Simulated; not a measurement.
The numbers below are computed, except where a source is named.
The nitrogen ion N2+, 5 electrons, occupied as [He] 2s2 2p1.

Level of theory: Dirac Kohn-Sham, exchange-only LDA, spin-unpolarised, spherical densities, finite nucleus; open shells fill j = l - 1/2 first; Fermi nuclear charge, rms radius 2.5582 fm (a radial shooting solver on a logarithmic mesh with Libxc functionals).

Energy parts (hartree):
total: -52.13558
kinetic: 52.20053
electron-nucleus: -117.64355
Hartree: 18.22766
exchange: -4.92022

Orbitals (lengths in bohr, moments of r in powers of bohr; r(max) is where P^2 peaks):
1s1/2: occ. 2; eigenvalue (hartree) -15.37193; r(max) 0.1492; <r^4> 0.01366; <r^2> 0.07215; <r> 0.2310; small-component weight 5.80e-04
2s1/2: occ. 2; eigenvalue (hartree) -1.73926; r(max) 0.9608; <r^4> 4.909; <r^2> 1.656; <r> 1.181; small-component weight 7.95e-05
2p1/2: occ. 1; eigenvalue (hartree) -1.32563; r(max) 0.8557; <r^4> 5.500; <r^2> 1.623; <r> 1.143; small-component weight 6.98e-05
2p3/2: occ. 0; eigenvalue (hartree) -1.32454; r(max) 0.8564; <r^4> 5.515; <r^2> 1.625; <r> 1.144; small-component weight 6.97e-05
3s1/2: occ. 0; eigenvalue (hartree) -0.45631; r(max) 3.099; <r^4> 287.9; <r^2> 13.70; <r> 3.462; small-component weight 1.91e-05
3p1/2: occ. 0; eigenvalue (hartree) -0.36674; r(max) 3.362; <r^4> 437.2; <r^2> 16.61; <r> 3.788; small-component weight 1.62e-05
3p3/2: occ. 0; eigenvalue (hartree) -0.36657; r(max) 3.364; <r^4> 438.0; <r^2> 16.62; <r> 3.790; small-component weight 1.62e-05

The highest occupied level is 2p1/2 at -36.072 eV. The electron density at the nucleus is 211 e/bohr^3. For comparison, the ionisation energy in NIST's Atomic Spectra Database is 47.445 eV (semi-empirical). In exact Kohn-Sham theory the highest level is minus the ionisation energy, but local and semilocal functionals leave it too shallow, through self-interaction and a potential that decays too fast; potentials with the right tail come closer.

Beside tabulated values, note that spin-unpolarised runs miss the spin-polarisation part of the exchange energy of open shells.

Cost: the run behind this took 0.05 s of wall time on one thread (processor not recorded).
